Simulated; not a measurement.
Reactions of C₂Cl₂GeN₂, SMILES `N#[C][Ge]([Cl])([Cl])[C]#N`.

Program: an electronic-structure code. Geometries: PBE0-D4/def2-TZVP. ΔE: electronic, gas phase. CBS: MP2 limit from def2 TZ/QZ plus the TZ coupled-cluster correction, frozen cores. This one scheme is used for every species, atoms too. For atomizations the MP2-based limit and the directly extrapolated one differ by several kJ/mol either way, and by 10 to 25 for some Ge, Se and Sn compounds, so smaller differences from it don't rank the levels. DFT in def2-TZVPP. B3LYP here is the variant with VWN-RPA as its local correlation; programs differ in this. Open shells (•) are unrestricted, without spin–orbit coupling. Spin–orbit coupling would lower the free atoms: a little for C, Cl; clearly for Ge. def2 core potentials past Kr. For Ge, Sn outer-core shells are correlated without core-valence functions, so the limit isn't a true one: a few kJ/mol of doubt a bond, and 10 to 20 or more in all where bonds break to atoms. Scalar relativity is left out up to krypton. One conformer a species, not always the lowest.

```tsv
reaction	CCSD(T)/CBS(def2) (kJ/mol)
`N#[C][Ge]([Cl])([Cl])[C]#N` + `C[SiH](S)Cl` → `N#[C][Ge]([Cl])([Cl])[Cl]` + `C[SiH](S)C#N`	-6
`N#[C][Ge]([Cl])([Cl])[C]#N` + `[CH3][Sn]([CH3])([Cl])[C]#N` → `N#[C][Ge]([Cl])([C]#N)[C]#N` + `[CH3][Sn]([CH3])([Cl])[Cl]`	-5
`N#[C][Ge]([Cl])([Cl])[C]#N` + H₂ → `N#[C][GeH]([Cl])[Cl]` + `C#N`	-27
`N#[C][Ge]([Cl])([Cl])[C]#N` + HCl → `N#[C][Ge]([Cl])([Cl])[Cl]` + `C#N`	?
`N#[C][Ge]([Cl])([Cl])[C]#N` + CH₃SH → `CSC#N` + `N#[C][GeH]([Cl])[Cl]`	18
`N#[C][Ge]([Cl])([Cl])[C]#N` + `Clc1ccccc1` → `N#[C][Ge]([Cl])([Cl])[Cl]` + `N#Cc1ccccc1`	?
`N#[C][Ge]([Cl])([Cl])[C]#N` → 2 C• + 2 Cl• + Ge• + 2 N•	?
`N#[C][Ge]([Cl])([Cl])[C]#N` + `N#C[SiH3]` → `N#[C][GeH]([Cl])[Cl]` + `N#C[SiH2]C#N`	-31
`N#[C][Ge]([Cl])([Cl])[C]#N` + `[F][GeH2][F]` → `N#[C][GeH]([Cl])[Cl]` + `N#[C][GeH]([F])[F]`	-13
`N#[C][Ge]([Cl])([Cl])[C]#N` + `CO[SiH](F)OC` → `CO[Si](F)(C#N)OC` + `N#[C][GeH]([Cl])[Cl]`	-50
```

(1) Fill in the missing values. (Best estimate.)

Largest T1 diagnostic: 0.014, for `N#C[SiH2]C#N`.

Answers

(1) The calculation gave: `N#[C][Ge]([Cl])([Cl])[C]#N` + HCl → `N#[C][Ge]([Cl])([Cl])[Cl]` + `C#N`: -66.4 kJ/mol; `N#[C][Ge]([Cl])([Cl])[C]#N` + `Clc1ccccc1` → `N#[C][Ge]([Cl])([Cl])[Cl]` + `N#Cc1ccccc1`: -120.8 kJ/mol; `N#[C][Ge]([Cl])([Cl])[C]#N` → 2 C• + 2 Cl• + Ge• + 2 N•: +2978.0 kJ/mol.

Wall-clock times of runs on species here (2 to 14 atoms): PBE0-D4/def2-TZVPP single point (21 runs), 0.05 to 24 s each on 2 to 4 threads, plus one NVIDIA H100 GPU for 6 of the runs; PBE0-D4/def2-TZVP relaxation (21 runs), 0.15 s to 2.5 min each on 2 to 4 threads, plus one NVIDIA H100 GPU for 6 of the runs; CCSD(T)/def2-TZVPP single point (21 runs), 0.1 s to 9.8 min each on 2 to 4 threads, plus one NVIDIA H100 GPU for 7 of the runs; PBE0-D4/def2-TZVP vibrational analysis (17 runs), 0.15 s to 3.9 min each on 2 to 4 threads, plus one NVIDIA H100 GPU for 4 of the runs. They ran on various AMD EPYC, Arm Neoverse and Intel Xeon processors (where recorded). Some hosts and some GPUs were shared, and the program was a development build.
